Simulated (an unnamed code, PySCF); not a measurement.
Dimer: HI (SMILES I) (first 2 atoms) with Si2H6 (SMILES [SiH3][SiH3]); geometry from B3LYP-D3(BJ)/def2-TZVP.
(charge 0, multiplicity 1):
```xyz
10

I     -0.61206    -0.35477    -0.57037
H      0.32422    -0.25241     0.74340
Si    -0.40436     0.02342     3.73966
Si     0.09004     0.20659     6.02382
H     -1.22359    -1.18193     3.47059
H      0.85448    -0.09021     2.95727
H     -1.13738     1.21887     3.26003
H     -1.16266     0.32527     6.80853
H      0.92454     1.40703     6.27164
H      0.83026    -0.99308     6.48415
```

Counterpoise-corrected where a basis set is named; no monomer relaxation. Rows marked so take none.

Frozen-core correlation. Filled d and f shells under p-block atoms count as core. CBS(a, b) extrapolates the correlation energy as X⁻³ and adds the Hartree–Fock energy of set b. Rows in 3-21G carry no dispersion term and start afresh at each structure; the Pople sets are all-electron and without relativity.

Programs: unnamed code (Gaussian orbitals); PySCF for 3-21G rows, the dispersion terms. Values without a source in brackets are computed. In def2 rows elements past Kr take small-core potentials, without spin–orbit coupling.

```csv
level,interaction energy (kcal/mol)
HF/3-21G (no counterpoise),0.51
BLYP/def2-TZVPPD,0.87
CAM-B3LYP-D3(BJ)/def2-TZVPPD,-1.16
B2PLYP-D3(BJ)/def2-TZVPPD,-1.02
MP2/def2-TZVPPD,-0.84
SCS-MP2/def2-SVPD,-0.15
SCS-MP2/def2-TZVPPD,-0.36
CCSD/def2-SVPD,(withheld)
"MP2/CBS(def2-TZVPPD, def2-QZVPPD) + ΔCCSD(T)/def2-SVPD",-1.02
```

Problem. Some entries are withheld; supply them.

Solution. 
- CCSD/def2-SVPD, interaction energy (kcal/mol): -0.23

The unnamed code is a quantum-chemistry and plane-wave program.
